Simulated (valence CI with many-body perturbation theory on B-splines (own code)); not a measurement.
# Energy levels of Md²⁹⁺

Computed by configuration interaction combined with many-body perturbation theory (CI+MBPT): four valence electrons over a frozen Dirac-Fock core [Xe] 4f14, a basis of 9 s, 9 p, 10 d, 8 f, 5 g, 3 h, 1 i functions for each j, with the one-electron correlation potential Σ1, the two-electron term Σ2, the three-electron term Σ3, Breit, model QED; selected CI, second order for the rest (own B-spline code, finite nucleus).

No measured spectrum was set against this ion. As an estimate, large intervals hold to a few tenths of a per cent, small ones and those within an open d or f shell to about a per cent. Only levels of the ground parity were solved; by the run's estimate the other parity begins above the list, which can be wrong where configurations are misplaced.

Levels 1 to 34 of 34, with energies above the lowest level, (5d3/2^4) J=0. "Leading %" is the weight of the configuration and term that name the level; weights of strongly mixed levels are sums over their largest components and can fall short. In the jj column 3d3/2^4 stands for four electrons in 3d with j = 3/2.

| No. | Configuration | Term | J | E (cm⁻¹) | Leading % | Leading jj | g | Second component |
| --- | --- | --- | --- | --- | --- | --- | --- | --- |
| 1 | 5d4 | 3P | 0 | 0 | 60 | 5d3/2^4 (99 %) |  | 26 % 5d4 5D |
| 2 | 5d4 | 5D | 1 | 143150 | 57 | 5d3/2^3 5d5/2 (99 %) | 1.498 | 43 % 5d4 3P |
| 3 | 5d4 | 3F | 4 | 171130 | 28 | 5d3/2^3 5d5/2 (99 %) | 1.065 | 24 % 5d4 1G |
| 4 | 5d4 | 5D | 2 | 175360 | 31 | 5d3/2^3 5d5/2 (96 %) | 1.201 | 19 % 5d4 3D |
| 5 | 5d4 | 3F | 3 | 182220 | 30 | 5d3/2^3 5d5/2 (97 %) | 1.116 | 20 % 5d4 3G |
| 6 | 5d4 | 5D | 0 | 305960 | 66 | 5d3/2^2 5d5/2^2 (98 %) |  | 23 % 5d4 1S |
| 7 | 5d4 | 5D | 2 | 306270 | 55 | 5d3/2^2 5d5/2^2 (96 %) | 1.304 | 14 % 5d4 1D |
| 8 | 5d4 | 3H | 4 | 313780 | 40 | 5d3/2^2 5d5/2^2 (98 %) | 1.147 | 34 % 5d4 5D |
| 9 | 5d4 | 5D | 3 | 315880 | 49 | 5d3/2^2 5d5/2^2 (96 %) | 1.188 | 30 % 5d4 3G |
| 10 | 5d4 | 3H | 5 | 326370 | 66 | 5d3/2^2 5d5/2^2 (100 %) | 1.087 | 33 % 5d4 3G |
| 11 | 5d4 | 3D | 1 | 334370 | 43 | 5d3/2^2 5d5/2^2 (97 %) | 1.065 | 40 % 5d4 3P |
| 12 | 5d4 | 1I | 6 | 334650 | 54 | 5d3/2^2 5d5/2^2 (99 %) | 1.074 | 46 % 5d4 3H |
| 13 | 5d4 | 3F | 3 | 341630 | 45 | 5d3/2^2 5d5/2^2 (98 %) | 1.064 | 22 % 5d4 3D |
| 14 | 5d4 | 3G | 4 | 344720 | 53 | 5d3/2^2 5d5/2^2 (99 %) | 1.036 | 40 % 5d4 1G |
| 15 | 5d4 | 3F | 2 | 346640 | 34 | 5d3/2^2 5d5/2^2 (98 %) | 1.077 | 29 % 5d4 3P |
| 16 | 5d4 | 3F | 2 | 373230 | 52 | 5d3/2^2 5d5/2^2 (98 %) | 0.978 | 28 % 5d4 3P |
| 17 | 5d4 | 3F | 4 | 382880 | 65 | 5d3/2^2 5d5/2^2 (98 %) | 1.184 | 28 % 5d4 1G |
| 18 | 5d4 | 1D | 2 | 408330 | 45 | 5d3/2^2 5d5/2^2 (96 %) | 1.108 | 27 % 5d4 3P |
| 19 | 5d4 | 3P | 0 | 442050 | 52 | 5d3/2^2 5d5/2^2 (90 %) |  | 48 % 5d4 1S |
| 20 | 5d4 | 5D | 4 | 477320 | 40 | 5d3/2 5d5/2^3 (97 %) | 1.176 | 23 % 5d4 3H |
| 21 | 5d4 | 3F | 3 | 479120 | 41 | 5d3/2 5d5/2^3 (98 %) | 1.215 | 32 % 5d4 5D |
| 22 | 5d4 | 3D | 1 | 489520 | 47 | 5d3/2 5d5/2^3 (98 %) | 1.022 | 29 % 5d4 3P |
| 23 | 5d4 | 3G | 5 | 494180 | 66 | 5d3/2 5d5/2^3 (100 %) | 1.142 | 34 % 5d4 3H |
| 24 | 5d4 | 3H | 6 | 496850 | 54 | 5d3/2 5d5/2^3 (99 %) | 1.088 | 46 % 5d4 1I |
| 25 | 5d4 | 3F | 2 | 509330 | 45 | 5d3/2 5d5/2^3 (97 %) | 1.064 | 37 % 5d4 3P |
| 26 | 5d4 | 3D | 3 | 514120 | 36 | 5d3/2 5d5/2^3 (99 %) | 1.090 | 30 % 5d4 1F |
| 27 | 5d4 | 1S | 0 | 529150 | 72 | 5d3/2 5d5/2^3 (88 %) |  | 22 % 5d4 3P |
| 28 | 5d4 | 3P | 1 | 542290 | 88 | 5d3/2 5d5/2^3 (99 %) | 1.406 | 9 % 5d4 3D |
| 29 | 5d4 | 3F | 3 | 543620 | 63 | 5d3/2 5d5/2^3 (99 %) | 1.061 | 33 % 5d4 1F |
| 30 | 5d4 | 1G | 4 | 546710 | 64 | 5d3/2 5d5/2^3 (98 %) | 1.054 | 24 % 5d4 3F |
| 31 | 5d4 | 1D | 2 | 552530 | 58 | 5d3/2 5d5/2^3 (93 %) | 1.123 | 27 % 5d4 3P |
| 32 | 5d4 | 3F | 4 | 662180 | 46 | 5d5/2^4 (98 %) | 1.170 | 21 % 5d4 1G |
| 33 | 5d4 | 1D | 2 | 681110 | 32 | 5d5/2^4 (96 %) | 1.126 | 25 % 5d4 3D |
| 34 | 5d4 | 3P | 0 | 732460 | 55 | 5d5/2^4 (94 %) |  | 42 % 5d4 1S |

The ionisation energy to 5d3 4F_3/2 of the next ion comes out as 886.37 eV (NIST: 885 ± 4 eV (theoretical)). All 34 levels together are meant to be complete up to 761770 cm⁻¹.

Timing: the calculation behind this needed 1.9 min (wall time) on one thread of Intel Xeon 6975P-C (Granite Rapids). The host was shared, so the time is rough.
